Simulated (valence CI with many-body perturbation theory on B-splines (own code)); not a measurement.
Which ion has this spectrum?

A relativistic CI+MBPT calculation for an atom or ion with 31 electrons gives these levels (eV):

| J | Parity | E | g |
| --- | --- | --- | --- |
| 1/2 | odd | 0.00 | 0.65 |
| 1/2 | even | 163.32 | 2.06 |
| 3/2 | odd | 422.63 | 1.32 |
| 3/2 | even | 564.66 | 1.63 |
| 5/2 | even | 577.73 | 1.33 |
| 3/2 | even | 594.64 | 1.01 |
| 1/2 | even | 597.27 | 1.29 |
| 3/2 | even | 670.53 | 0.80 |
| 5/2 | even | 752.55 | 1.19 |
| 3/2 | odd | 756.89 | 1.31 |
| 3/2 | odd | 800.02 | 0.51 |
| 5/2 | odd | 812.48 | 1.02 |
| 1/2 | odd | 831.60 | 0.42 |
| 3/2 | odd | 835.30 | 1.25 |

The energies are calculated, and their last digits are not significant.

Q: Which is it?
A. Fm69+
B. Cm65+
C. Cf67+
D. Bk66+

A: D. Bk66+, ground level (4s^2 4p1/2) J=1/2.

Cost: the calculation behind this took 83 s on one thread of Arm Neoverse V2. The host was shared with other jobs, which can slow a run.
